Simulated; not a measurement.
`F[SiH]1C[SiH2]O1`. Charge 0, multiplicity 1. Geometry: relaxed with PBE0-D4/def2-TZVP.

```xyz
10

F    -0.520   -1.767   -1.702
Si   -0.236   -0.277   -1.224
C     1.002   -0.153    0.174
Si   -0.512    0.452    1.122
O    -1.458    0.291   -0.261
H    -0.051    0.528   -2.449
H     1.436   -1.099    0.500
H     1.795    0.584    0.038
H    -0.461    1.862    1.580
H    -0.993   -0.420    2.221
```

Question: What is the dipole moment at r2SCAN/def2-TZVPP? (Best estimate.)

Answer: Computed: 2.13 D, with components (1.77, 0.82, 0.86) D in this frame, pointing from negative to positive charge.

Question: And with PBE, B3LYP, ωB97M-V? (Best estimate.)

Answer: Computed: PBE 2.08 D, B3LYP 2.21 D, ωB97M-V 2.18 D.

Question: Give the Mulliken charges with r2SCAN, B3LYP, PBE in def2-TZVPP. (Best estimate.)

Answer: The calculation gave: 
```
atom  r2SCAN  B3LYP    PBE
  F1   -0.32  -0.32  -0.27
 Si2    0.74   0.72   0.61
  C3   -0.41  -0.43  -0.37
 Si4    0.52   0.50   0.41
  O5   -0.47  -0.46  -0.38
  H6   -0.10  -0.09  -0.09
  H7    0.10   0.12   0.11
  H8    0.10   0.12   0.11
  H9   -0.08  -0.08  -0.07
 H10   -0.08  -0.08  -0.07
```

B3LYP here is the variant with VWN-RPA as its local correlation; programs differ in this.

Wall times of runs on this molecule (10 atoms): PBE0-D4/def2-TZVPP single point, 2.1 s; wB97M-V/def2-TZVPP single point, 8.5 s; PBE0-D4/def2-TZVP relaxation, 19 s. They ran on 4 threads of Arm Neoverse V2. The hosts were shared, and the program was a development build.
